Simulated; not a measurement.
Reactions of C2H6O2Si, SMILES `C[SiH2]C(=O)O`.

Isolated molecules relaxed with PBE0-D4/def2-TZVP; ΔE leaves out vibrations. CBS: MP2 limit from def2 TZ/QZ plus the TZ coupled-cluster correction, frozen cores. This one scheme is used for every species, atoms too. Functionals use def2-TZVPP. Open shells (•) are unrestricted, without spin–orbit coupling. Spin–orbit coupling would lower the free atoms: a little for C, O, Si. Bonds to Se are less sure, by a few kJ/mol each and by 10 to 20 or more in all where they break to atoms, as the def2 sets lack core-valence functions. Scalar relativity is left out up to krypton. Each species was taken in one conformer, which may not be the lowest.

| reaction | CCSD(T)/CBS(def2) (eV) |
| --- | --- |
| `C[SiH2]C(=O)O` + `N=C(Cl)[SeH]` → `O=C(O)[SiH2][SeH]` + `CC(=N)Cl` | -0.92 |
| `C[SiH2]C(=O)O` → `O=CC[SiH2]O` | ? |
| `C[SiH2]C(=O)O` + H₂O → `O=C(O)O` + `C[SiH3]` | -0.03 |
| `C[SiH2]C(=O)O` + CH₃OH → `COC(=O)O` + `C[SiH3]` | -0.22 |
| `C[SiH2]C(=O)O` → `O/C=C/[SiH2]O` | -0.32 |
| `C[SiH2]C(=O)O` → `[SiH3]OC1CO1` | ? |
| `C[SiH2]C(=O)O` + `S[SiH2]Cl` → `C[SiH2]S[SiH2]Cl` + `O=CO` | ? |
| `C[SiH2]C(=O)O` → 2 C• + 6 H• + 2 O• + Si• | 43.97 |
| `C[SiH2]C(=O)O` + NH₃ → `C[SiH2]C(N)=O` + H₂O | -0.02 |
| `C[SiH2]C(=O)O` + `CCS[SiH2]Cl` → `C[SiH2]S[SiH2]Cl` + `CCC(=O)O` | -1.16 |

(1) Fill in the missing values. (Estimate.)

Largest T1 diagnostic: 0.016, for `O=CO`.

Results:

(1) The calculation gave: `C[SiH2]C(=O)O` → `O=CC[SiH2]O`: -0.67 eV; `C[SiH2]C(=O)O` → `[SiH3]OC1CO1`: +1.10 eV; `C[SiH2]C(=O)O` + `S[SiH2]Cl` → `C[SiH2]S[SiH2]Cl` + `O=CO`: -0.78 eV.

Wall times of runs on species here (3 to 12 atoms): PBE0-D4/def2-TZVPP single point (19 runs), 0.2 to 4.3 s each; PBE0-D4/def2-TZVP relaxation (19 runs), 0.8 s to 2.8 min each; PBE0-D4/def2-TZVP vibrational analysis (13 runs), 0.8 s to 2.7 min each; CCSD(T)/def2-TZVPP single point (19 runs), 0.3 s to 4.1 min each. They ran on 2 to 4 threads of various AMD EPYC, Arm Neoverse and Intel Xeon processors (where recorded). Some hosts were shared, so the times are rough. The program was a development build.
